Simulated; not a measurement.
Species: Fr23+. Configuration: [Kr] 4d10 4f14 5s2 5p2 (the NIST ground configuration). All-electron calculation, Dirac Kohn-Sham, LB94 model potential, spin-unpolarised, spherical densities, finite nucleus; open shells fill j = l - 1/2 first; Fermi nuclear charge, rms radius 5.6951 fm. Program: a radial shooting solver on a logarithmic mesh with Libxc functionals.

Normalised radial functions P(r) = r R(r) (large component), r in bohr:

r	4p3/2	5p3/2
0.0006627	0.0023	0.0013
0.000863	0.0038	0.0021
0.001124	0.0062	0.0034
0.001463	0.0101	0.0055
0.001905	0.0163	0.0089
0.002481	0.0263	0.0143
0.00323	0.0419	0.0229
0.004207	0.0662	0.0361
0.005477	0.1032	0.0563
0.007132	0.1579	0.0861
0.009287	0.2360	0.1286
0.01209	0.3417	0.1862
0.01575	0.4742	0.2581
0.0205	0.6202	0.3370
0.0267	0.7452	0.4036
0.03477	0.7860	0.4230
0.04527	0.6568	0.3479
0.05895	0.2865	0.1403
0.07676	-0.3006	-0.1822
0.09995	-0.8954	-0.4952
0.1301	-1.1134	-0.5752
0.1695	-0.6207	-0.2420
0.2207	0.4863	0.3923
0.2873	1.5562	0.8347
0.3741	1.8895	0.5731
0.4872	1.4155	-0.3482
0.6344	0.6823	-1.2221
0.826	0.2012	-1.3505
1.076	0.0326	-0.8132
1.401	0.0025	-0.2650
1.824	0.0001	-0.0417
2.375	0.0000	-0.0026

4p3/2: eigenvalue -1358.2 eV, 2 radial nodes at r = 0.0676, 0.198 bohr, <r> = 0.382 bohr, 90 % of the charge inside 0.552 bohr. 5p3/2 (empty): eigenvalue -635.85 eV, 3 radial nodes at r = 0.0666, 0.189, 0.446 bohr, <r> = 0.767 bohr, 90 % of the charge inside 1.07 bohr.

Run time: the calculation behind this took 0.23 s of wall time on one thread (processor not recorded).
